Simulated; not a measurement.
Reaction (formal exchange of groups at a Ga–Si bond): `C#CC[SiH2][GaH2]` + `CN(C)C` → `C[N](C)[GaH2]` + `C#CC[SiH2]C`

Computed with an electronic-structure code on PBE0-D4/def2-TZVP structures; ΔE is electronic, products minus reactants. CBS: MP2 limit from def2 TZ/QZ plus the TZ coupled-cluster correction, frozen cores. Functionals use def2-TZVPP. For Ga outer-core shells are correlated without core-valence functions, which leaves a few kJ/mol of doubt a bond. Scalar relativity is left out up to krypton. Each species was taken in one conformer, which may not be the lowest.

```json
{"level": "PBE", "ΔE (kJ/mol)": "-74.3"}
{"level": "CCSD/CBS(def2)", "ΔE (kJ/mol)": "-92.0"}
```

Q: What does CCSD(T)/CBS give? (An estimate is asked.)

A: Computed: -88.9 kJ/mol. The listed levels differ from it by 14.6, -3.1 kJ/mol.

Largest T1 diagnostic among the species: 0.015.

In def2-TZVPP, CCSD(T) changes the Hartree–Fock value by +14.8 kJ/mol (the triples alone add +3.0 kJ/mol) and MP2 changes it by +8.2 kJ/mol. The D4 term adds +5.5 kJ/mol with B3LYP and +2.6 kJ/mol with PBE0; it sums over pairs of atoms, weighted by their polarisabilities, and B3LYP, whose exchange is more repulsive, gets the larger term.

CCSD(T)/CBS has its own doubt, a few kJ/mol and more with outer-core shells, so smaller differences from it don't rank the levels.

B3LYP here is the variant with VWN-RPA as its local correlation; programs differ in this.

Wall-clock times of runs on species here (12 to 13 atoms): PBE0-D4/def2-TZVPP single point (4 runs), 1.8 to 3.2 s each; PBE0-D4/def2-TZVP relaxation (4 runs), 18 to 25 s each; CCSD(T)/def2-TZVPP single point (4 runs), 86 s to 3.2 min each; PBE0-D4/def2-TZVP vibrational analysis (3 runs), 1.7 to 2.8 min each. They ran on 4 threads of various AMD EPYC, Arm Neoverse and Intel Xeon processors. The hosts were shared, and the program was a development build.
